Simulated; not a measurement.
Values are calculated unless marked as measured or tabulated.
The radium ion Ra2+ inside a hard spherical wall (all orbitals vanish at R), configuration held at [Rn] and not refilled when levels cross. Code: a radial shooting solver on a logarithmic mesh with Libxc functionals. Model: scalar-relativistic Kohn-Sham, PBE, spin-polarised, spherical densities, finite nucleus; Fermi nuclear charge, rms radius 5.7211 fm. Eigenvalues in eV for spin up, with the zero of energy where the potential of the charges vanishes at infinity; a dash marks a level that is unbound or too diffuse for the functional's potential to be trusted. A positive occupied level is held by the wall or, in an anion where self-interaction has pushed it up, behind a barrier. The pressure on the wall is -dE/dV.

| R (bohr) | E (hartree) | kinetic (hartree) | e(5p) | e(5d) | e(6s) | e(6p) | e(7s, empty) | e(6d, empty) | pressure (GPa) |
|---|---|---|---|---|---|---|---|---|---|
| free | -24962.3763 | 28827.135 | -172.06 | -81.610 | -47.193 | -28.664 | -12.583 | -11.675 | 0 |
| 20 | -24962.3763 | 28827.135 | -172.06 | -81.610 | -47.193 | -28.664 | -12.583 | -11.675 | < 0.0001 |
| 10 | -24962.3763 | 28827.135 | -172.06 | -81.610 | -47.193 | -28.664 | -12.576 | -11.672 | < 0.0001 |
| 8 | -24962.3763 | 28827.135 | -172.06 | -81.609 | -47.192 | -28.663 | -12.476 | -11.637 | 0.00123 |
| 7 | -24962.3761 | 28827.137 | -172.05 | -81.602 | -47.186 | -28.657 | -12.198 | -11.534 | 0.0195 |
| 6 | -24962.3744 | 28827.160 | -171.99 | -81.544 | -47.138 | -28.609 | -11.268 | -11.168 | 0.296 |
| 5 | -24962.3564 | 28827.343 | -171.59 | -81.149 | -46.817 | -28.266 | -8.231 | -9.883 | 4.24 |
| 3 | -24960.6968 | 28836.938 | -160.03 | -70.235 | -36.960 | -15.298 | 42.031 | 14.211 | 969 |
| 2.5 | -24957.1356 | 28853.521 | -147.49 | -58.570 | -22.776 | 4.115 | 99.902 | 44.073 | 4600 |

Cost: 9 timed runs behind this needed 0.36 to 0.43 s of wall time each (median 0.39 s), on one thread (processor not recorded).
